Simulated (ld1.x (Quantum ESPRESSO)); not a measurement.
**Scattering properties, ultrasoft potential for lanthanum**

- Element: lanthanum (La)
- Generator: ld1.x (Quantum ESPRESSO) 7.5
- Type: ultrasoft
- Functional: LDA (PZ)
- Relativity: scalar-relativistic
- Frozen core: [Kr] 4d10
- Valence charge: 11
- Reference configuration: 4f0 5s2 5p6 5d1 6s1.5 6p0.5
- Partial waves: 5s (bound): rcut 1.95, rcutus 2.20 bohr; 6s (bound): rcut 1.95, rcutus 2.20 bohr; 5p (bound): rcut 2.35, rcutus 2.95 bohr; 6p (bound): rcut 2.35, rcutus 2.95 bohr; 5d (bound): rcut 2.45, rcutus 3.40 bohr; 5d channel at 0.4 Ry: rcut 2.45, rcutus 3.40 bohr; 4f (bound, empty): rcut 0.80, rcutus 0.85 bohr; 4f channel at 4.25 Ry: rcut 0.80, rcutus 0.85 bohr
- Local potential: all-electron potential smoothed inside 2.90 bohr (lloc = -1)
- Core correction: a·sin(br)/r model core inside 0.50 bohr
- Augmentation charge: built from norm-conserving waves at rcut, not smoothed further

The phase is arctan(r·u′/u) with u = r·R(r), unwrapped; energies in Ry, scanned from -5 to 5 Ry. A pole is an energy at which the radial function vanishes at the test radius. The pseudo phase is shifted by a multiple of π to meet the all-electron one at the reference energy, and phase errors are pseudo minus all-electron; the curves can meet again beyond the range given. Levels narrower than the energy grid can be missing from the lists of poles. n/a: not evaluated, since a narrow level or a reset projector energy made the automatic matching unsafe.

```csv
channel,radius (bohr),reference energy (Ry),"poles, all-electron","poles, pseudo",unbroken range about the reference energy with phases within 0.05 rad,phase error 1 Ry above the reference energy (rad)
s,3.72,-0.30,"-2.90, 1.05","-3.06, 1.59",n/a,n/a
p,3.72,-0.12,"-1.64, 1.88","-1.79, 0.11",not even at the reference energy,-1.022
d,3.72,-0.27,"0.08, 3.44","-0.06, 1.05",not even at the reference energy,-0.134
f,3.72,-0.38,"-0.36, 2.02","-0.57, 1.88",not even at the reference energy,-0.382
```

A Bessel basis up to 400 Ry misses an occupied level by 0.57 Ry, so cutoffs and ghosts were not judged. Its overlap operator is not positive definite in a basis up to 400 Ry (lowest eigenvalue p -12.38), so the file is unfit for use: the generalised eigenproblem breaks down once the basis is large enough, and its test numbers describe a broken file. The potential misses its own reference levels by up to 2.2 eV, so it is not fit for use.

Phases in the d channel:

```tsv
E (Ry)	all-electron	pseudo
-5.00	1.448	1.445
-4.48	1.440	1.437
-3.96	1.432	1.427
-3.44	1.421	1.415
-2.92	1.406	1.400
-2.40	1.387	1.378
-1.88	1.358	1.345
-1.36	1.307	1.284
-0.84	1.172	1.088
-0.32	-0.594	-1.238
0.20	-1.635	-1.693
0.72	-1.831	-1.955
1.24	-2.260	-4.919
1.76	-4.022	-5.283
2.28	-4.505	-6.345
2.80	-4.633	-7.301
3.32	-4.700	-7.561
3.84	-4.751	-7.667
4.36	-4.804	-7.725
4.88	-4.883	-7.762
```

Time and hardware: the calculation behind this took 1.8 s of wall time on one thread (processor not recorded).
